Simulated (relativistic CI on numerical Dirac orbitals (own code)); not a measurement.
Inner-shell lines of Pd XVI

Computed by Dirac-Coulomb-Breit CI, KLI orbitals optimised for each configuration, model QED (radiative potential, 1s self-energy scaled to tabulated hydrogen-like ionisation energies), unscaled Slater integrals (own radial code, finite nucleus).

Configuration list (outside the closed core 1s2 2p6 3s2 3p6 3d10): 2s2 4s2 4p, 2s 4s2 4p2, 2s 4s2 4p 5p, 2s2 4s 4p2, 2s 4s 4p3, 2s 4s 4p2 5p. Levels of other configurations are missing.

The table holds the strongest lines. The upper levels have an inner-shell vacancy. Auger decay, open to those above the ionisation limit, is not computed, and radiative decays to configurations outside the model are missing too. Absolute energies can be off by a few tenths of a per cent, and with unscaled integrals term splittings come out 10 to 25 % too wide, so close lines can change order. LS names give the leading component, which can be well under half, for lower levels too. Brackets number the levels in order of energy.

| λ (Å) | Upper | Lower | A (s⁻¹) | gA (s⁻¹) |
| --- | --- | --- | --- | --- |
| 3.42595 | 2s 4s2 4p2 2P_1/2 [13] | 2s2 4s2 4p 2P°_3/2 [2] | 6.66e+12 | 1.33e+13 |
| 3.42588 | 2s 4s 4p3 4S°_3/2 [20] | 2s2 4s 4p2 4P_5/2 [5] | 1.34e+13 | 5.37e+13 |
| 3.42487 | 2s 4s2 4p2 4P_1/2 [11] | 2s2 4s2 4p 2P°_1/2 [1] | 7.25e+12 | 1.45e+13 |
| 3.42483 | 2s 4s2 4p2 4P_5/2 [14] | 2s2 4s2 4p 2P°_3/2 [2] | 3.73e+12 | 2.24e+13 |
| 3.42416 | 2s 4s2 4p2 2P_3/2 [15] | 2s2 4s2 4p 2P°_3/2 [2] | 7.22e+12 | 2.89e+13 |
| 3.42328 | 2s 4s 4p3 2D°_3/2 [25] | 2s2 4s 4p2 2D_3/2 [6] | 8.09e+12 | 3.23e+13 |
| 3.42322 | 2s 4s 4p3 4S°_3/2 [20] | 2s2 4s 4p2 4P_3/2 [4] | 9.21e+12 | 3.68e+13 |
| 3.42002 | 2s 4s 4p3 4S°_3/2 [20] | 2s2 4s 4p2 4P_1/2 [3] | 7.24e+12 | 2.90e+13 |
| 3.41976 | 2s 4s2 4p2 2P_1/2 [13] | 2s2 4s2 4p 2P°_1/2 [1] | 1.39e+13 | 2.78e+13 |
| 3.41847 | 2s 4s2 4p2 2D_5/2 [16] | 2s2 4s2 4p 2P°_3/2 [2] | 5.65e+12 | 3.39e+13 |
| 3.41803 | 2s 4s2 4p2 2D_3/2 [17] | 2s2 4s2 4p 2P°_3/2 [2] | 1.45e+13 | 5.78e+13 |
| 3.41797 | 2s 4s2 4p2 2P_3/2 [15] | 2s2 4s2 4p 2P°_1/2 [1] | 1.09e+13 | 4.36e+13 |
| 3.41734 | 2s 4s 4p3 2P°_1/2 [30] | 2s2 4s 4p2 2D_3/2 [6] | 1.07e+13 | 2.13e+13 |
| 3.41629 | 2s 4s 4p3 2P°_3/2 [31] | 2s2 4s 4p2 2D_3/2 [6] | 1.00e+13 | 4.00e+13 |
| 3.41587 | 2s 4s 4p3 4D°_7/2 [24] | 2s2 4s 4p2 4P_5/2 [5] | 8.19e+12 | 6.55e+13 |
| 3.41541 | 2s 4s 4p3 4D°_3/2 [22] | 2s2 4s 4p2 4P_3/2 [4] | 2.80e+12 | 1.12e+13 |
| 3.41512 | 2s 4s 4p3 4D°_5/2 [23] | 2s2 4s 4p2 4P_3/2 [4] | 8.31e+12 | 4.99e+13 |
| 3.41384 | 2s 4s 4p3 2D°_5/2 [26] | 2s2 4s 4p2 4P_5/2 [5] | 5.57e+12 | 3.34e+13 |
| 3.41326 | 2s 4s2 4p2 2S_1/2 [18] | 2s2 4s2 4p 2P°_3/2 [2] | 8.56e+12 | 1.71e+13 |
| 3.41229 | 2s 4s 4p3 4D°_1/2 [21] | 2s2 4s 4p2 4P_1/2 [3] | 8.49e+12 | 1.70e+13 |
| 3.41223 | 2s 4s 4p3 4D°_3/2 [22] | 2s2 4s 4p2 4P_1/2 [3] | 4.85e+12 | 1.94e+13 |
| 3.41119 | 2s 4s 4p3 4P°_3/2 [28] | 2s2 4s 4p2 4P_5/2 [5] | 3.96e+12 | 1.58e+13 |
| 3.40976 | 2s 4s 4p3 4P°_5/2 [29] | 2s2 4s 4p2 4P_5/2 [5] | 4.16e+12 | 2.49e+13 |
| 3.40958 | 2s 4s 4p3 4P°_1/2 [27] | 2s2 4s 4p2 4P_3/2 [4] | 8.24e+12 | 1.65e+13 |
| 3.26966 | 2s 4s 4p2 5p 4P°_5/2 [75] | 2s2 4s 4p2 4P_5/2 [5] | 2.24e+12 | 1.34e+13 |
| 3.26908 | 2s 4s 4p2 5p 4F°_5/2 [92] | 2s2 4s 4p2 2D_3/2 [6] | 1.90e+12 | 1.14e+13 |
| 3.26906 | 2s 4s 4p2 5p 4D°_3/2 [61] | 2s2 4s 4p2 4P_1/2 [3] | 3.59e+12 | 1.43e+13 |
| 3.26904 | 2s 4s 4p2 5p 2D°_3/2 [93] | 2s2 4s 4p2 2D_3/2 [6] | 3.50e+12 | 1.40e+13 |
| 3.26897 | 2s 4s 4p2 5p 4D°_5/2 [71] | 2s2 4s 4p2 4P_3/2 [4] | 3.95e+12 | 2.37e+13 |
| 3.26894 | 2s 4s 4p2 5p 4P°_3/2 [77] | 2s2 4s 4p2 4P_5/2 [5] | 3.85e+12 | 1.54e+13 |
| 3.26894 | 2s 4s 4p2 5p 4D°_7/2 [78] | 2s2 4s 4p2 4P_5/2 [5] | 4.91e+12 | 3.93e+13 |
| 3.26873 | 2s 4s2 4p 5p 2D_5/2 [51] | 2s2 4s2 4p 2P°_3/2 [2] | 4.34e+12 | 2.61e+13 |
| 3.26862 | 2s 4s2 4p 5p 2D_3/2 [44] | 2s2 4s2 4p 2P°_1/2 [1] | 4.12e+12 | 1.65e+13 |
| 3.26841 | 2s 4s 4p2 5p 2F°_5/2 [96] | 2s2 4s 4p2 2D_3/2 [6] | 2.46e+12 | 1.48e+13 |
| 3.26828 | 2s 4s 4p2 5p 4P°_5/2 [80] | 2s2 4s 4p2 4P_5/2 [5] | 2.32e+12 | 1.39e+13 |

The calculation behind this took 0.35 s (wall time) on one thread (processor not recorded).
